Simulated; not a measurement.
Results of a calculation; reference values are marked as such.
Cr5+, 19 electrons, occupied as [Ne] 3s1 3p6 3d(3/2: 2, 5/2: 0) (not the ground configuration). Code: a radial shooting solver on a logarithmic mesh with Libxc functionals. Model: Dirac Kohn-Sham, PBE, spin-unpolarised, spherical densities, finite nucleus; Fermi nuclear charge, rms radius 3.6452 fm.

Normalised radial functions P(r) = r R(r) (large component), r in bohr:

r	3p1/2
0.00424	0.0037
0.006029	0.0068
0.008573	0.0127
0.01219	0.0238
0.01733	0.0440
0.02465	0.0797
0.03505	0.1401
0.04983	0.2345
0.07085	0.3655
0.09995	0.5089
0.1421	0.6072
0.2021	0.5400
0.2873	0.1934
0.4086	-0.4051
0.5809	-0.9789
0.826	-1.1440
1.175	-0.8106
1.67	-0.3376
2.375	-0.0722
3.377	-0.0061

3p1/2: eigenvalue -126.84 eV, 1 radial node at r = 0.326 bohr, <r> = 0.888 bohr, 90 % of the charge inside 1.35 bohr.

Run time: the calculation behind this took 0.1 s of wall time on one thread (processor not recorded).
